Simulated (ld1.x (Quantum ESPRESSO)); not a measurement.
# Plane-wave convergence, RRKJ potential for uranium

- Element: uranium (U)
- Generator: ld1.x (Quantum ESPRESSO) 7.5
- Type: norm-conserving RRKJ (Kleinman–Bylander form)
- Functional: LDA (PZ)
- Relativity: scalar-relativistic
- Frozen core: [Xe] 4f14 5d10
- Valence charge: 14
- Reference configuration: 5f2 6s2 6p6 6d2 7s2 7p0
- Partial waves: 6p (bound): rc 2.85 bohr; 6d (bound): rc 2.80 bohr; 5f (bound): rc 1.85 bohr; 6s (bound): rc 2.15 bohr
- Local potential: the s channel
- Core correction: none

Occupied shells without a wave of their own: 7s. They enter only through the test configuration that unscreens the potential.

The pseudo-atom Hamiltonian at the reference potential is diagonalised in spherical Bessel functions j_l(qr) that vanish at 20 bohr, with q² up to the cutoff. All-electron valence levels (Ry): 6p -1.8702, 7p -0.0964, 6d -0.2385, 5f -0.4784, 6s -3.7403, 7s -0.3502.

**Question.** How do the lowest levels (Ry) of each channel move with the cutoff, and are there ghosts?

**Answer.**

```json
{"cutoff (Ry)": "8", "p #1": "-1.8598", "p #2": "-0.0992", "p #3": "0.0505", "d #1": "-0.2339", "f #1": "0.0992", "f #2": "0.2007", "s #1": "-3.5746", "s #2": "-0.3994", "Σ f·Δε (mRy)": "1597.9"}
{"cutoff (Ry)": "12", "p #1": "-1.8701", "p #2": "-0.1033", "p #3": "0.0494", "d #1": "-0.2372", "f #1": "0.0990", "f #2": "0.1987", "s #1": "-3.6821", "s #2": "-0.4038", "Σ f·Δε (mRy)": "1305.6"}
{"cutoff (Ry)": "15", "p #1": "-1.8701", "p #2": "-0.1034", "p #3": "0.0494", "d #1": "-0.2374", "f #1": "0.0989", "f #2": "0.1965", "s #1": "-3.7140", "s #2": "-0.4092", "Σ f·Δε (mRy)": "1230.0"}
{"cutoff (Ry)": "21", "p #1": "-1.8702", "p #2": "-0.1035", "p #3": "0.0493", "d #1": "-0.2384", "f #1": "0.0985", "f #2": "0.1904", "s #1": "-3.7290", "s #2": "-0.4174", "Σ f·Δε (mRy)": "1180.2"}
{"cutoff (Ry)": "25", "p #1": "-1.8702", "p #2": "-0.1035", "p #3": "0.0493", "d #1": "-0.2385", "f #1": "0.0976", "f #2": "0.1704", "s #1": "-3.7298", "s #2": "-0.4180", "Σ f·Δε (mRy)": "1175.4"}
{"cutoff (Ry)": "35", "p #1": "-1.8702", "p #2": "-0.1036", "p #3": "0.0493", "d #1": "-0.2385", "f #1": "-0.1498", "f #2": "0.1003", "s #1": "-3.7381", "s #2": "-0.4184", "Σ f·Δε (mRy)": "663.3"}
{"cutoff (Ry)": "45", "p #1": "-1.8702", "p #2": "-0.1037", "p #3": "0.0493", "d #1": "-0.2385", "f #1": "-0.4090", "f #2": "0.0998", "s #1": "-3.7398", "s #2": "-0.4190", "Σ f·Δε (mRy)": "140.1"}
{"cutoff (Ry)": "50", "p #1": "-1.8702", "p #2": "-0.1037", "p #3": "0.0493", "d #1": "-0.2385", "f #1": "-0.4509", "f #2": "0.0998", "s #1": "-3.7399", "s #2": "-0.4191", "Σ f·Δε (mRy)": "56.0"}
{"cutoff (Ry)": "60", "p #1": "-1.8702", "p #2": "-0.1037", "p #3": "0.0493", "d #1": "-0.2385", "f #1": "-0.4764", "f #2": "0.0998", "s #1": "-3.7401", "s #2": "-0.4191", "Σ f·Δε (mRy)": "4.6"}
{"cutoff (Ry)": "70", "p #1": "-1.8702", "p #2": "-0.1037", "p #3": "0.0493", "d #1": "-0.2386", "f #1": "-0.4782", "f #2": "0.0998", "s #1": "-3.7402", "s #2": "-0.4192", "Σ f·Δε (mRy)": "0.7"}
{"cutoff (Ry)": "90", "p #1": "-1.8702", "p #2": "-0.1037", "p #3": "0.0493", "d #1": "-0.2386", "f #1": "-0.4784", "f #2": "0.0998", "s #1": "-3.7402", "s #2": "-0.4192", "Σ f·Δε (mRy)": "0.1"}
{"cutoff (Ry)": "400", "p #1": "-1.8702", "p #2": "-0.1037", "p #3": "0.0493", "d #1": "-0.2386", "f #1": "-0.4785", "f #2": "0.0998", "s #1": "-3.7402", "s #2": "-0.4192", "Σ f·Δε (mRy)": "0.0"}
```

Result: no extra level below or beside the all-electron valence levels (p, d, f, s tested); 10 mRy is reached at 60 Ry and 1 mRy at 70 Ry.

The potential misses its own reference levels by up to 0.9 eV. No test is counted, since the test run did not reproduce the reference configuration.

Run time: the run behind this took 8.1 s of wall time on one thread (processor not recorded).
